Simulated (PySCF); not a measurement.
Precursor series W NH2-CH3. Gas-phase values, no solvent. One relaxed conformer stands for each flexible species; it need not be the lowest.

Computed with B3LYP-D3(BJ)/def2-TZVP // r2SCAN-D4/def2-SVP (PySCF). B3LYP has the VWN-RPA correlation part, as in Gaussian. 

| species | LUMO (eV) | HOMO–LUMO gap (eV) | coordination number |
|---|---|---|---|
| 0 of 6 NH2 replaced by CH3 ([W(NH2)6]) | -1.29 | 4.86 | ? |
| 1 of 6 NH2 replaced by CH3 ([W(NH2)5(CH3)]) | -1.61 | 4.47 | ? |
| 3 of 6 NH2 replaced by CH3 ([W(NH2)3(CH3)3]) | -2.15 | 4.40 | 6 |
| 4 of 6 NH2 replaced by CH3 | -1.90 | 4.72 | ? |

Problem. Some entries are withheld; supply them.

Solution. 
- 0 of 6 NH2 replaced by CH3 ([W(NH2)6]), coordination number: 6
- 1 of 6 NH2 replaced by CH3 ([W(NH2)5(CH3)]), coordination number: 6
- 4 of 6 NH2 replaced by CH3, coordination number: 6
